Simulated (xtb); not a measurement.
C$_{6}$H$_{17}$SSi$_{2}$, sextet, geometry from GFN2-xTB of the parent state (a higher spin typed on purpose: this is a radical with a doublet ground state, so the sextet is an excited state; xtb's electronic smearing leaves its near-degenerate frontier orbitals partly filled).

The xtb input:
```
$ xtb mol.xyz --gfn 1 --chrg 0 --uhf 5 --json

# file mol.xyz
26

C     -2.98665104    -0.89604106    -0.83542637
Si    -1.85106876    -0.01324979     0.30803249
C     -2.50699113     1.63521279     0.99466977
C     -1.28475992    -1.15413694     1.71958620
S     -0.18810697     0.58734988    -1.03521426
Si     1.74178894    -0.04674321    -0.26348473
C      2.12727590     0.86185396     1.36849894
C      2.95929493     0.49694910    -1.61881731
C      1.82045180    -1.93705242    -0.03233577
H     -3.51606225    -0.38100657    -1.61749447
H     -3.03112524    -1.96955349    -0.89544938
H     -2.77078369     2.30427624     0.18193259
H     -3.39272283     1.48201243     1.60324722
H     -1.76353689     2.14046171     1.60551272
H     -0.46684493    -0.73237617     2.29453754
H     -0.96472427    -2.11808150     1.33916660
H     -2.11020335    -1.32891109     2.40196182
H      1.44431178     0.58215287     2.16501221
H      3.13430992     0.63768387     1.70700074
H      2.05378488     1.93767680     1.23823198
H      2.76253687    -0.02300771    -2.55108446
H      2.87490261     1.56084655    -1.81624725
H      3.98518093     0.28984367    -1.32982769
H      1.27378085    -2.45178367    -0.81683517
H      2.84976222    -2.28058885    -0.06768691
H      1.40533881    -2.24805378     0.92072841
```

What does this run give for the total energy, dipole moment, partial charges in atom order?


```yaml
total_energy: -28.7553 Eh
dipole_moment: 1.75 D
partial_charges_in_atom_order: C1 -0.12, Si2 0.17, C3 -0.11, C4 -0.10, S5 -0.07, Si6 0.16, C7 -0.11, C8 -0.11, C9 -0.11, H10 0.03, H11 0.04, H12 0.01, H13 0.03, H14 0.03, H15 0.00, H16 0.02, H17 0.03, H18 0.01, H19 0.03, H20 0.04, H21 0.02, H22 0.02, H23 0.02, H24 0.03, H25 0.03, H26 0.01
```
